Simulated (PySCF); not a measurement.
Isomers of C8H13PSi, mass 168.052 u with the commonest isotopes. Theory: PBE0/pcSseg-1 in PySCF (dipole) on a GFN2-xTB geometry, gas phase. One conformer each, none proved a minimum here; rigid rotors.

**Question.** Order these by rotational constant B, largest first.
A. `c1([Si](C)(C)C)ccpcc1`
B. `c1cc(pcc1)[Si](C)(C)C`
C. `C[Si](C)(C)c1cccpc1`

**Answer.** B (666.0 MHz), C (589.8 MHz), A (545.2 MHz).

**Question.** Order these by radius of gyration √(Σ m r²/M), smallest first.
A. `C[Si](C)(C)c1ccccp1`
B. `C[Si](C)(C)C1=CC=PC=C1`
C. `C[Si](C)(C)c1cccpc1`

**Answer.** A (2.410 Å), C (2.515 Å), B (2.565 Å).

**Question.** Order these by rotational constant A, smallest first.
A. `C[Si](C)(C)C1=CC=CP=C1`
B. `c1cc(ccp1)[Si](C)(C)C`
C. `C[Si](C)(C)c1ccccp1`

**Answer.** C (1686 MHz), A (1747 MHz), B (1935 MHz).

| SMILES | point group | Ia (u·Å²) | Ib (u·Å²) | Ic (u·Å²) | κ | μa (D) | μb (D) | μc (D) |
| --- | --- | --- | --- | --- | --- | --- | --- | --- |
| C[Si](C)(C)c1ccpcc1 | Cs | 261.13 | 927.01 | 1022.92 | -0.93 | 1.98 | 0.05 | 0.00 |
| C[Si](C)(C)c1cccpc1 | Cs | 289.23 | 856.90 | 980.52 | -0.88 | 1.46 | 1.20 | 0.00 |
| C[Si](C)(C)c1ccccp1 | Cs | 299.78 | 758.86 | 893.95 | -0.82 | 0.29 | 1.52 | 0.00 |

Timing: 3 timed runs behind this (PBE0/pcSseg-1 NMR shielding; inputs of 23 atoms) took 63 s to 2.8 min of wall time each, on one thread of Arm Neoverse V2 (where recorded). Some hosts were shared with other jobs.
